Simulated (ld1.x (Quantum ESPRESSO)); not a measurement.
Scattering properties, PAW potential for mercury (Hg)

* Element: Hg (Z = 80)
* Generator: ld1.x (Quantum ESPRESSO) 7.5
* Type: PAW
* Functional: LDA (PZ)
* Relativity: scalar-relativistic
* Frozen core: [Xe] 4f14
* Valence charge: 12
* Reference configuration: 5d10 6s0 6p0 (charge +2)
* Partial waves: 6s (bound, empty): rcut 1.35, rcutus 1.75 bohr; 6s channel at -0.9 Ry: rcut 1.35, rcutus 1.75 bohr; 6p (bound, empty): rcut 2.15, rcutus 2.85 bohr; 6p channel at 1.75 Ry: rcut 2.15, rcutus 2.85 bohr; 5d (bound): rcut 1.25, rcutus 1.70 bohr; 5d channel at -1.2 Ry: rcut 1.25, rcutus 1.70 bohr
* Local potential: all-electron potential smoothed inside 2.50 bohr (lloc = -2)
* Core correction: Bessel-smoothed model core inside 1.50 bohr
* Augmentation charge: GAUSS, radius 1.05 bohr

The phase is arctan(r·u′/u) with u = r·R(r), unwrapped; energies in Ry, scanned from -4 to 5 Ry. A pole is an energy at which the radial function vanishes at the test radius. The pseudo phase is shifted by a multiple of π to meet the all-electron one at the reference energy, and phase errors are pseudo minus all-electron; the curves can meet again beyond the range given. Levels narrower than the energy grid can be missing from the lists of poles.

```tsv
channel	radius (bohr)	reference energy (Ry)	poles, all-electron	poles, pseudo	unbroken range about the reference energy with phases within 0.05 rad	phase error 1 Ry above the reference energy (rad)
s	3.12	-1.75	-1.12, 4.68	-1.12	-1.9 to 0.9	+0.000
p	3.12	-1.11	0.12	0.12	below 2.8	-0.000
d	3.12	-2.14	-2.06, 2.24	-2.06, 2.26	below 4.6	-0.000
```

The ghost test of this file was not conclusive. Its overlap operator is not positive definite in a basis up to 400 Ry (lowest eigenvalue s -0.04), so the file is unfit for use: the generalised eigenproblem breaks down once the basis is large enough, and its test numbers describe a broken file.

Phases in the s channel:

| E (Ry) | all-electron | pseudo |
| --- | --- | --- |
| -4.00 | 1.347 | 1.346 |
| -3.76 | 1.332 | 1.330 |
| -3.52 | 1.312 | 1.310 |
| -3.28 | 1.285 | 1.283 |
| -3.04 | 1.249 | 1.246 |
| -2.80 | 1.193 | 1.190 |
| -2.56 | 1.097 | 1.092 |
| -2.32 | 0.889 | 0.881 |
| -2.08 | 0.252 | 0.233 |
| -1.84 | -0.885 | -0.884 |
| -1.60 | -1.324 | -1.323 |
| -1.36 | -1.486 | -1.486 |
| -1.12 | -1.572 | -1.572 |
| -0.88 | -1.629 | -1.629 |
| -0.64 | -1.674 | -1.674 |
| -0.40 | -1.715 | -1.714 |
| -0.16 | -1.756 | -1.755 |
| 0.08 | -1.802 | -1.799 |
| 0.32 | -1.859 | -1.852 |
| 0.56 | -1.936 | -1.922 |
| 0.80 | -2.054 | -2.023 |
| 1.04 | -2.257 | -2.185 |
| 1.28 | -2.658 | -2.476 |
| 1.52 | -3.336 | -2.999 |
| 1.76 | -3.910 | -3.623 |
| 2.00 | -4.208 | -4.028 |
| 2.24 | -4.364 | -4.245 |
| 2.48 | -4.457 | -4.370 |
| 2.72 | -4.519 | -4.449 |
| 2.96 | -4.564 | -4.504 |
| 3.20 | -4.597 | -4.545 |
| 3.44 | -4.624 | -4.576 |
| 3.68 | -4.646 | -4.601 |
| 3.92 | -4.665 | -4.621 |
| 4.16 | -4.681 | -4.638 |
| 4.40 | -4.696 | -4.653 |
| 4.64 | -4.710 | -4.666 |
| 4.88 | -4.723 | -4.678 |

Run time: the calculation behind this needed 1.1 s of wall time on one thread (processor not recorded).
